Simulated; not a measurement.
Neutral seaborgium inside a hard spherical wall (all orbitals vanish at R), configuration held at [Rn] 5f14 6d4 7s2 and not refilled when levels cross. Method: scalar-relativistic Kohn-Sham, LDA (Slater exchange, Perdew-Wang correlation), spin-polarised, spherical densities, finite nucleus; open shells are filled with parallel spins first (spin-orbit coupling, left out, can overturn this in heavy ions); Fermi nuclear charge, rms radius 5.97 fm (estimated from 0.836 A^(1/3) + 0.57 fm); computed with a radial shooting solver on a logarithmic mesh with Libxc functionals. Eigenvalues in eV for spin up, with the zero of energy where the potential of the charges vanishes at infinity; a dash marks a level that is unbound or too diffuse for the functional's potential to be trusted. A positive occupied level is held by the wall or, in an anion where self-interaction has pushed it up, behind a barrier. The pressure on the wall is -dE/dV.

| R (bohr) | E (hartree) | kinetic (hartree) | e(6p) | e(5f) | e(7s) | e(6d) | e(7p, empty) | e(7d, empty) | pressure (GPa) |
|---|---|---|---|---|---|---|---|---|---|
| free | -40435.3579 | 51203.384 | -40.950 | -29.693 | -7.590 | -4.514 | -1.480 | - | 0 |
| 15 | -40435.3579 | 51203.384 | -40.950 | -29.693 | -7.590 | -4.514 | -1.476 | 1.348 | < 0.0001 |
| 12 | -40435.3579 | 51203.384 | -40.948 | -29.690 | -7.588 | -4.512 | -1.451 | 1.987 | 0.000451 |
| 8 | -40435.3543 | 51203.419 | -40.755 | -29.492 | -7.441 | -4.343 | -0.936 | 4.942 | 0.167 |
| 7 | -40435.3451 | 51203.494 | -40.429 | -29.152 | -7.177 | -4.056 | -0.292 | 7.081 | 0.781 |
| 6 | -40435.3117 | 51203.722 | -39.617 | -28.298 | -6.464 | -3.330 | 1.204 | 11.008 | 3.86 |
| 2 | -40412.3790 | 51296.799 | 26.136 | 38.276 | 148.66 | 85.681 | 213.28 | 288.65 | 32300 |
| 1.5 | -40347.1306 | 51531.804 | 149.03 | 125.85 | 436.05 | 247.36 | 552.65 | 668.44 | 277000 |

Cost: 8 timed runs behind this took 0.31 to 0.37 s of wall time each (median 0.34 s), on one thread (processor not recorded).
